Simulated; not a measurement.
Isolated molecules relaxed with PBE0-D4/def2-TZVP; ΔE leaves out vibrations. CCSD(T)/CBS is the MP2 limit (def2-TZVPP, def2-QZVPP) plus CCSD(T) − MP2 in def2-TZVPP, frozen cores. DFT in def2-TZVPP. B3LYP here is the variant with VWN-RPA as its local correlation; programs differ in this. For Ge outer-core shells are correlated without core-valence functions, which leaves a few kJ/mol of doubt a bond. Scalar relativity is left out up to krypton. Close contacts that the SMILES don't draw, and that count in the energies: Cl···B 2.11 Å in `B[C](F)(Cl)[GeH3]`.

Consider the redistribution: `B[C](F)(Cl)[GeH3]` + `CB(C)F` → `BB(C)F` + `C[C](F)(Cl)[GeH3]`.

```json
{"level": "PBE-D4", "ΔE (kJ/mol)": "88.8", "difference from CCSD(T)/CBS": "14.7"}
{"level": "r2SCAN-D4", "ΔE (kJ/mol)": "86.6", "difference from CCSD(T)/CBS": "12.5"}
{"level": "PBE0-D4", "ΔE (kJ/mol)": "82.7", "difference from CCSD(T)/CBS": "8.6"}
{"level": "ωB97X-V", "ΔE (kJ/mol)": "70.5", "difference from CCSD(T)/CBS": "-3.6"}
{"level": "ωB97M-V", "ΔE (kJ/mol)": "82.0", "difference from CCSD(T)/CBS": "7.9"}
{"level": "B2PLYP", "ΔE (kJ/mol)": "77.7", "difference from CCSD(T)/CBS": "3.6"}
{"level": "PBE0", "ΔE (kJ/mol)": "82.7", "difference from CCSD(T)/CBS": "8.6"}
{"level": "B3LYP", "ΔE (kJ/mol)": "76.3", "difference from CCSD(T)/CBS": "2.2"}
{"level": "SCS-MP2/def2-TZVPP", "ΔE (kJ/mol)": "73.3", "difference from CCSD(T)/CBS": "-0.8"}
{"level": "CCSD/def2-TZVPP", "ΔE (kJ/mol)": "70.7", "difference from CCSD(T)/CBS": "-3.4"}
{"level": "CCSD(T)/def2-TZVPP", "ΔE (kJ/mol)": "76.8", "difference from CCSD(T)/CBS": "2.7"}
{"level": "HF/def2-QZVPP", "ΔE (kJ/mol)": "50.6", "difference from CCSD(T)/CBS": "-23.5"}
{"level": "SCS-MP2/def2-QZVPP", "ΔE (kJ/mol)": "71.7", "difference from CCSD(T)/CBS": "-2.4"}
{"level": "HF/CBS(def2)", "ΔE (kJ/mol)": "50.6", "difference from CCSD(T)/CBS": "-23.5"}
{"level": "MP2/CBS(def2)", "ΔE (kJ/mol)": "79.2", "difference from CCSD(T)/CBS": "5.1"}
{"level": "CCSD/CBS(def2)", "ΔE (kJ/mol)": "68.0", "difference from CCSD(T)/CBS": "-6.1"}
{"level": "CCSD(T)/CBS", "ΔE (kJ/mol)": "74.1", "difference from CCSD(T)/CBS": "0"}
```

Largest T1 diagnostic among the species: 0.013.

From PBE to PBE0 (25 % exact exchange), in def2-TZVPP and without D4, ΔE moves by −6.0 kJ/mol. In def2-TZVPP, CCSD(T) changes the Hartree–Fock value by +25.9 kJ/mol (the triples alone add +6.1 kJ/mol) and MP2 changes it by +31.0 kJ/mol.

CCSD(T)/CBS has its own doubt, a few kJ/mol and more with outer-core shells, so smaller differences from it don't rank the levels.

Wall times of runs on species here (9 to 11 atoms): PBE-D4/def2-TZVPP single point (4 runs), 1.2 to 5.5 s each on 2 to 4 threads; r2SCAN-D4/def2-TZVPP single point (4 runs), 2.6 to 9.5 s each on 2 to 4 threads; wB97X-V/def2-TZVPP single point (4 runs), 3.9 to 15 s each on 2 to 4 threads; wB97M-V/def2-TZVPP single point (4 runs), 5.5 to 29 s each on 2 to 4 threads; PBE0-D4/def2-TZVP relaxation (4 runs), 12 to 43 s each on 2 to 4 threads, plus one NVIDIA H100 GPU for one of the runs; PBE0-D4/def2-TZVP vibrational analysis (2 runs), 57 to 75 s each on 2 to 4 threads. They ran on various AMD EPYC and Arm Neoverse processors. The hosts and some GPUs were shared, so the times are rough. The program was a development build.
